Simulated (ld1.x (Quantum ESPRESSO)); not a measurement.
# Pseudopotential generation for krypton (Kr): ultrasoft, PBE, scalar-relativistic.

ld1.x (Quantum ESPRESSO) 7.5 input, shortened:

```
&input
   title='Kr', zed=36., rel=1, dft='PBE', iswitch=3,
   config='[Ar] 3d10 4s2 4p4 4d-2'
 /
 &inputp
   pseudotype=3, tm=.true., lloc=-1, rcloc=1.30,
   nlcc=.false.,
   which_augfun='PSQ', rmatch_augfun=0.70
 /
6
4S  1  0   2.00   0.00  1.30  1.40  0.0
4S  1  0   0.00   0.30  1.30  1.40  0.0
4P  2  1   4.00   0.00  1.25  1.60  0.0
4P  2  1   0.00  -1.95  1.25  1.60  0.0
4D  3  2  -2.00  -0.15  1.00  1.30  0.0
4D  3  2  -2.00   1.45  1.00  1.30  0.0
 &test
   configts(1)='4s2 4p4'
 /
```

All-electron outer shells of the reference configuration (PBE, scalar-relativistic, ld1.x):

```tsv
shell	level (eV)	outermost node (bohr)	outermost maximum (bohr)
4s	-46.08	0.64	1.32
4p	-30.98	0.67	1.48
```

(1) Is a potential produced?

Answers

(1) No. ld1.x (Quantum ESPRESSO) 7.5 stopped with "chargeps: negative rho": the spherical valence density built from the smooth waves and the augmentation charge turned negative at some radius.

Run time: the run behind this lasted 0.17 s of wall time on one thread (processor not recorded).
